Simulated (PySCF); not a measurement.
## What settings do to a single point of [La(MeCOO)]2+

The sound run of [La(MeCOO)]2+ (singlet) uses PySCF 2.14.0, RKS TPSS, La lcecp-1-SVP with ECP46, O def2-SVP, C def2-SVP, H def2-SVP; non-relativistic Hamiltonian with scalar-relativistic core potentials where named; density fitting; no spin-orbit coupling, grid (50, 194), threshold 1e-8 Eh and 55 cycles, at the relaxed geometry:

```xyz
8

La    0.0170    0.0000   -0.6331
O     1.0911    0.0000    1.3418
O    -1.1038    0.0000    1.3226
C    -0.0151    0.0000    2.0570
C    -0.0251    0.0000    3.5240
H    -1.0521    0.0000    3.9151
H     0.5440   -0.8815    3.8852
H     0.5440    0.8815    3.8852
```

There La1 has a Mulliken charge of 1.92 e and the dipole about the centre of mass is 3.14 D. Each run below changes one thing and starts from free metal ions and neutral atoms unless it says otherwise; with 55 cycles, smearing, a level shift and second-order steps follow where DIIS fails, and their cycles count. Energy shifts count from the sound run. On f atoms grids over 110 angular points are at least (60, 302).

```
                change        outcome  cycles  energy shift (eV)  largest force component (eV/Å)  charge on La1 (e)  dipole about the centre of mass (D)
all coordinates × 0.94      converged      11               1.14                            5.95               1.85                                 2.59
       threshold 0.001      converged       8             0.0034                            0.18               1.93                                 3.16
         cycle limit 8  not converged       8                  –                               –                  –                                    –
```

Problem. How does the run with this change end: start from the bare core Hamiltonian, limit 91 cycles?

Solution. outcome converged, cycles 22, energy shift (eV) 0.0000, largest force component (eV/Å) 0.02, charge on La1 (e) 1.92, dipole about the centre of mass (D) 3.14.

Forces carry noise of the integration grid, about 0.01 to 0.03 eV/Å.

No frequency check is given that shows the relaxed geometry to be a minimum.

Run times: 6 timed runs behind this (inputs of 8 atoms; 1 unconverged or failed) lasted 5.4 to 64 s of wall time each (median 15 s), on 2 threads of Arm Neoverse N1. The hosts were shared, so the times are rough.
